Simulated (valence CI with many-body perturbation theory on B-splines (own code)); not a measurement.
# Energy levels of Ts CIV

Method: configuration interaction combined with many-body perturbation theory (CI+MBPT): four valence electrons over a frozen Dirac-Fock core [Ne], a basis of 11 s, 11 p, 10 d, 8 f, 5 g, 2 h functions for each j, with the one-electron correlation potential Σ1 (screened to all orders), the two-electron term Σ2, the three-electron term Σ3, Breit, model QED; selected single and double excitations, second order for the rest, scaled by the run's own slope (own B-spline code, finite nucleus).

The last digits are not significant, and no measured levels were compared; by estimate large intervals hold to a few tenths of a per cent, small ones and those within an open d or f shell to about a per cent. Among the levels kept, up to 930 cm⁻¹ of a level comes from second order outside the variational space, and about a tenth of that is noise between levels of different J, which matters for small intervals. The start configuration was taken from a lighter ion of the sequence.

Levels 1 to 45 of 181, with energies above the lowest level, (3s^2 3p1/2^2) J=0. "Leading %" is the weight of the configuration and term that name the level; weights of strongly mixed levels are sums over their largest components and can fall short. In the jj column 3d3/2^4 stands for four electrons in 3d with j = 3/2. Lifetimes count E1, E2, E3, M1 and M2 decay at the calculated energies, and are blank where another channel may lead or the interval is too uncertain; long ones can be off by a factor of two.

| No. | Configuration | Term | J | E (eV) | Leading % | Second component | Lifetime | Leading jj |
| --- | --- | --- | --- | --- | --- | --- | --- | --- |
| 1 | 3s²3p² | ³P | 0 | 0.0 | 67 | 33 % 3s²3p² ¹S |  | 3s^2 3p1/2^2 (100 %) |
| 2 | 3s²3p² | ³P | 1 | 3866.4 | 100 |  | 3.54 ps | 3s^2 3p1/2 3p3/2 (100 %) |
| 3 | 3s²3p² | ¹D | 2 | 3879.0 | 66 | 34 % 3s²3p² ³P | 19.1 ps | 3s^2 3p1/2 3p3/2 (100 %) |
| 4 | 3s3p³ | ³P° | 2 | 4196.9 | 49 | 23 % 3s3p³ ⁵S° | 13.6 ps | 3s 3p1/2^2 3p3/2 (98 %) |
| 5 | 3s3p³ | ¹P° | 1 | 4238.6 | 25 | 22 % 3s3p³ ³D° | 13.9 fs | 3s 3p1/2^2 3p3/2 (78 %) |
| 6 | 3s²3p3d | ³F° | 2 | 4259.6 | 74 | 20 % 3s²3p3d ¹D° | 31.6 ps | 3s^2 3p1/2 3d3/2 (99 %) |
| 7 | 3s²3p3d | ³D° | 1 | 4357.2 | 39 | 26 % 3s²3p3d ¹P° | 1.81 fs | 3s^2 3p1/2 3d3/2 (78 %) |
| 8 | 3s3p²3d | ³D | 1 | 4601.1 | 49 | 32 % 3s3p²3d ⁵F | 7.43 ps | 3s 3p1/2^2 3d3/2 (100 %) |
| 9 | 3s3p²3d | ³D | 2 | 4616.2 | 30 | 16 % 3s3p²3d ³F | 4.06 ps | 3s 3p1/2^2 3d3/2 (100 %) |
| 10 | 3s²3p3d | ³P° | 2 | 4962.4 | 48 | 35 % 3s²3p3d ³D° | 205 fs | 3s^2 3p1/2 3d5/2 (100 %) |
| 11 | 3s²3p3d | ³F° | 3 | 4968.0 | 46 | 32 % 3s²3p3d ¹F° | 233 fs | 3s^2 3p1/2 3d5/2 (100 %) |
| 12 | 3s3p²3d | ³D | 3 | 5294.2 | 40 | 16 % 3s3p²3d ⁵D | 233 fs | 3s 3p1/2^2 3d5/2 (100 %) |
| 13 | 3s3p²3d | ³D | 2 | 5323.5 | 27 | 23 % 3s3p²3d ³F | 210 fs | 3s 3p1/2^2 3d5/2 (100 %) |
| 14 | 3s²3p² | ³P | 2 | 7767.8 | 66 | 33 % 3s²3p² ¹D | 803 fs | 3s^2 3p3/2^2 (99 %) |
| 15 | 3s²3p² | ¹S | 0 | 7804.5 | 66 | 33 % 3s²3p² ³P | 954 fs | 3s^2 3p3/2^2 (99 %) |
| 16 | 3s3p³ | ³D° | 2 | 8042.5 | 50 | 45 % 3s3p³ ⁵S° | 17.0 fs | 3s 3p1/2 3p3/2^2 (96 %) |
| 17 | 3s3p³ | ³D° | 3 | 8077.6 | 97 |  | 22.8 fs | 3s 3p1/2 3p3/2^2 (97 %) |
| 18 | 3s3p³ | ³P° | 0 | 8093.5 | 83 | 16 % 3s²3p3d ³P° | 13.3 fs | 3s 3p1/2 3p3/2^2 (83 %) |
| 19 | 3s3p³ | ¹D° | 2 | 8118.5 | 54 | 15 % 3s²3p3d ³D° | 6.60 fs | 3s 3p1/2 3p3/2^2 (69 %) |
| 20 | 3s3p³ | ³P° | 1 | 8123.7 | 26 | 21 % 3s3p³ ³S° | 8.60 fs | 3s 3p1/2 3p3/2^2 (77 %) |
| 21 | 3s3p³ | ³P° | 1 | 8146.6 | 35 | 26 % 3s3p³ ³S° | 2.68 fs | 3s 3p1/2 3p3/2^2 (99 %) |
| 22 | 3s²3p3d | ³F° | 3 | 8201.6 | 50 | 38 % 3s²3p3d ¹F° | 4.08 fs | 3s^2 3p3/2 3d3/2 (96 %) |
| 23 | 3s²3p3d | ³D° | 2 | 8220.1 | 35 | 23 % 3s3p³ ¹D° | 1.68 fs | 3s^2 3p3/2 3d3/2 (65 %) |
| 24 | 3s²3p3d | ³P° | 1 | 8220.7 | 41 | 30 % 3s²3p3d ³D° | 2.05 fs | 3s^2 3p3/2 3d3/2 (76 %) |
| 25 | 3s²3p3d | ³P° | 0 | 8222.3 | 83 | 17 % 3s3p³ ³P° | 2.60 fs | 3s^2 3p3/2 3d3/2 (83 %) |
| 26 | 3s3p²3d | ⁵F | 2 | 8414.5 | 34 | 15 % 3s3p²3d ³F | 54.6 fs | 3s 3p1/2 3p3/2 3d3/2 (84 %) |
| 27 | 3s3p²3d | ⁵D | 0 | 8424.9 | 76 | 14 % 3s3p²3d ³P | 224 fs | 3s 3p1/2 3p3/2 3d3/2 (96 %) |
| 28 | 3s3p²3d | ⁵D | 1 | 8428.4 | 47 | 24 % 3s3p²3d ⁵F | 127 fs | 3s 3p1/2 3p3/2 3d3/2 (100 %) |
| 29 | 3s3p²3d | ⁵F | 3 | 8438.4 | 38 | 36 % 3s3p²3d ³F | 106 fs | 3s 3p1/2 3p3/2 3d3/2 (100 %) |
| 30 | 3p⁴ | ³P | 2 | 8463.3 | 36 | 18 % 3p⁴ ¹D | 8.78 fs | 3p1/2^2 3p3/2^2 (55 %) |
| 31 | 3s3p²3d | ³G | 4 | 8469.5 | 34 | 24 % 3s3p²3d ¹G | 1.87 ps | 3s 3p1/2 3p3/2 3d3/2 (100 %) |
| 32 | 3p⁴ | ¹S | 0 | 8492.0 | 43 | 22 % 3p⁴ ³P | 7.62 fs | 3p1/2^2 3p3/2^2 (64 %) |
| 33 | 3s3p²3d | ³F | 2 | 8494.9 | 53 | 9 % 3s3p²3d ³P | 7.10 fs | 3s 3p1/2 3p3/2 3d3/2 (87 %) |
| 34 | 3s3p²3d | ³G | 3 | 8511.2 | 30 | 22 % 3s3p²3d ¹F | 3.33 fs | 3s 3p1/2 3p3/2 3d3/2 (100 %) |
| 35 | 3s3p²3d | ³D | 1 | 8522.9 | 37 | 15 % 3s3p²3d ⁵F | 3.03 fs | 3s 3p1/2 3p3/2 3d3/2 (100 %) |
| 36 | 3s3p²3d | ³D | 3 | 8526.4 | 28 | 23 % 3s3p²3d ³F | 3.47 fs | 3s 3p1/2 3p3/2 3d3/2 (100 %) |
| 37 | 3s3p²3d | ³P | 1 | 8529.1 | 29 | 28 % 3s3p²3d ⁵P | 3.46 fs | 3s 3p1/2 3p3/2 3d3/2 (100 %) |
| 38 | 3s3p²3d | ³D | 2 | 8536.9 | 27 | 13 % 3s3p²3d ⁵P | 2.26 fs | 3s 3p1/2 3p3/2 3d3/2 (85 %) |
| 39 | 3s3p²3d | ³F | 2 | 8578.8 | 19 | 17 % 3s²3d² ³F | 1.73 fs | 3s 3p1/2 3p3/2 3d3/2 (61 %) |
| 40 | 3s3p²3d | ³D | 1 | 8585.3 | 33 | 29 % 3s3p²3d ¹P | 1.64 fs | 3s 3p1/2 3p3/2 3d3/2 (100 %) |
| 41 | 3s3p²3d | ³P | 0 | 8593.3 | 34 | 19 % 3s²3d² ³P | 1.98 fs | 3s 3p1/2 3p3/2 3d3/2 (41 %) |
| 42 | 3s²3d² | ³F | 2 | 8659.5 | 42 | 16 % 3s²3d² ¹D | 1.19 fs | 3s^2 3d3/2^2 (61 %) |
| 43 | 3s²3d² | ³P | 0 | 8707.4 | 41 | 25 % 3s²3d² ¹S | 1.11 fs | 3s^2 3d3/2^2 (66 %) |
| 44 | 3s3p3d² | ⁵G° | 2 | 8817.1 | 23 | 11 % 3p³3d ³D° | 64.0 fs | 3s 3p1/2 3d3/2^2 (56 %) |
| 45 | 3s²3p3d | ³F° | 4 | 8823.7 | 99 |  | 1.93 ps | 3s^2 3p3/2 3d5/2 (99 %) |

The ionisation energy to 3s²3p ²P°1/2 of the next ion comes out as 21952 eV. All 181 levels together are meant to be complete up to 12990.0 eV.

Timing: the run behind this took 2.3 min (wall time) on one thread of Intel Xeon Platinum 8488C (Sapphire Rapids). The host was shared, so the time is rough.
